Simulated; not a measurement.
Reactions of `[SiH3]N([SiH3])BCl`.

Calculated with an electronic-structure code (gas phase, PBE0-D4/def2-TZVP geometries, no zero-point term in ΔE). CCSD(T)/CBS is the MP2 limit (def2-TZVPP, def2-QZVPP) plus CCSD(T) − MP2 in def2-TZVPP, frozen cores. This one scheme is used for every species, atoms too. For atomizations the MP2-based limit and the directly extrapolated one differ by several kJ/mol either way, and by 10 to 25 for some Ge, Se and Sn compounds, so smaller differences from it don't rank the levels. Functionals use def2-TZVPP. Open shells (•) are unrestricted, without spin–orbit coupling. Spin–orbit coupling would lower the free atoms: a little for B, Cl, Si. For Ga outer-core shells are correlated without core-valence functions, so the limit isn't a true one: a few kJ/mol of doubt a bond, and 10 to 20 or more in all where bonds break to atoms. Scalar relativity is left out up to krypton. Each species was taken in one conformer, which may not be the lowest.

```tsv
reaction	ωB97X-V (kcal/mol)	CCSD(T)/CBS(def2) (kcal/mol)
`[SiH3]N([SiH3])BCl` + `C=C(N)O` → `C=C(O)BCl` + `NN([SiH3])[SiH3]`	60.3	60.9
`[SiH3]N([SiH3])BCl` + `OCS` → `SCOBCl` + `[SiH3]N[SiH3]`	-6.2	-5.1
`[SiH3]N([SiH3])BCl` + H₂ → `BCl` + `[SiH3]N[SiH3]`	24.8	26.0
`[SiH3]N([SiH3])BCl` + CH₄ → `CBN([SiH3])[SiH3]` + HCl	24.8	24.7
`[SiH3]N([SiH3])BCl` + H₂O → `OBN([SiH3])[SiH3]` + HCl	-8.7	-7.4
`[SiH3]N([SiH3])BCl` + `NCBO` → `NCBCl` + `OBN([SiH3])[SiH3]`	4.8	5.1
`[SiH3]N([SiH3])BCl` + `CC(C)C` → `CC(C)BCl` + `CN([SiH3])[SiH3]`	39.5	40.9
`[SiH3]N([SiH3])BCl` + `FB1CS1` → `FBN([SiH3])[SiH3]` + `ClB1CS1`	-2.9	-2.9
`[SiH3]N([SiH3])BCl` + `[CH3][GaH][SiH3]` → `CBN([SiH3])[SiH3]` + `[SiH3][GaH][Cl]`	-11.7	-10.7
`[SiH3]N([SiH3])BCl` → B• + Cl• + 7 H• + N• + 2 Si•	965.3	957.4
```

Largest T1 diagnostic: 0.014, for `FB1CS1`.

Wall-clock times of runs on species here (2 to 15 atoms): PBE0-D4/def2-TZVPP single point (24 runs), 0.05 to 9.5 s each on 2 to 4 threads, plus one NVIDIA H100 GPU for one of the runs; PBE0-D4/def2-TZVP vibrational analysis (21 runs), 0.15 s to 3.5 min each on 2 to 4 threads, plus one NVIDIA H100 GPU for one of the runs. They ran on various AMD EPYC, Arm Neoverse and Intel Xeon processors (where recorded). Some hosts and some GPUs were shared, so the times are rough. The program was a development build.
